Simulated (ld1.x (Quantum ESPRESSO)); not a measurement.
Logarithmic derivatives: palladium, PAW

| Property | Result |
| --- | --- |
| Element | palladium |
| Generator | ld1.x (Quantum ESPRESSO) 7.5 |
| Type | PAW |
| Functional | LDA (PZ) |
| Relativity | fully relativistic |
| Frozen core | [Ar] 3d10 |
| Valence charge | 18 |
| Reference configuration | 4s2 4p6 4d10 5s0 5p0 |
| Partial waves | 4s (bound): rcut 1.45, rcutus 1.70 bohr; 5s (bound, empty): rcut 1.45, rcutus 1.70 bohr; 4p (bound): rcut 1.40, rcutus 1.70 bohr; 5p (bound, empty): rcut 1.40, rcutus 1.70 bohr; 4d (bound): rcut 1.85, rcutus 2.20 bohr; 4d channel at 2.15 Ry: rcut 1.85, rcutus 2.20 bohr |
| Local potential | all-electron potential smoothed inside 1.95 bohr (lloc = -1) |
| Core correction | Bessel-smoothed model core inside 1.00 bohr |
| Augmentation charge | BESSEL, radius 1.50 bohr |

Open shells are filled in proportion to 2j + 1 (rel_dist='average').

The phase is arctan(r·u′/u) with u = r·R(r), unwrapped; energies in Ry, scanned from -8 to 5 Ry. A pole is an energy at which the radial function vanishes at the test radius. The pseudo phase is shifted by a multiple of π to meet the all-electron one at the reference energy, and phase errors are pseudo minus all-electron; the curves can meet again beyond the range given. Levels narrower than the energy grid can be missing from the lists of poles.

Task: For each channel, where are the poles, and over which energies does the pseudopotential scatter like the atom?

Result:

```csv
channel,radius (bohr),reference energy (Ry),"poles, all-electron","poles, pseudo",unbroken range about the reference energy with phases within 0.05 rad,phase error 1 Ry above the reference energy (rad)
s,2.40,-0.27,"-6.25, 3.02","-6.25, 2.72",below 3.5,-0.007
p1/2,2.40,-0.03,"-3.94, 4.28","-3.94, 4.18",the whole range,-0.002
p3/2,2.40,-0.02,"-3.60, 4.53","-3.60, 4.42",the whole range,-0.002
d3/2,2.40,-0.34,0.09,0.09,below 3.2,+0.003
d5/2,2.40,-0.30,0.14,0.14,below 3.2,+0.003
```

The ghost test of this file was not conclusive.

Phases in the s channel:

| E (Ry) | all-electron | pseudo |
| --- | --- | --- |
| -8.00 | 1.411 | 1.410 |
| -7.52 | 1.403 | 1.403 |
| -7.04 | 1.393 | 1.393 |
| -6.56 | 1.366 | 1.365 |
| -6.08 | -1.715 | -1.716 |
| -5.60 | -1.750 | -1.750 |
| -5.12 | -1.765 | -1.766 |
| -4.64 | -1.780 | -1.780 |
| -4.16 | -1.796 | -1.796 |
| -3.68 | -1.815 | -1.815 |
| -3.20 | -1.838 | -1.839 |
| -2.72 | -1.869 | -1.870 |
| -2.24 | -1.911 | -1.912 |
| -1.76 | -1.974 | -1.975 |
| -1.28 | -2.075 | -2.076 |
| -0.80 | -2.269 | -2.269 |
| -0.32 | -2.712 | -2.712 |
| 0.16 | -3.560 | -3.563 |
| 0.64 | -4.159 | -4.165 |
| 1.12 | -4.415 | -4.424 |
| 1.60 | -4.543 | -4.554 |
| 2.08 | -4.620 | -4.636 |
| 2.56 | -4.673 | -4.695 |
| 3.04 | -4.714 | -4.746 |
| 3.52 | -4.748 | -4.798 |
| 4.00 | -4.780 | -4.862 |
| 4.48 | -4.811 | -4.971 |
| 4.96 | -4.845 | -5.267 |

The calculation behind this took 4.3 s on one thread (processor not recorded).
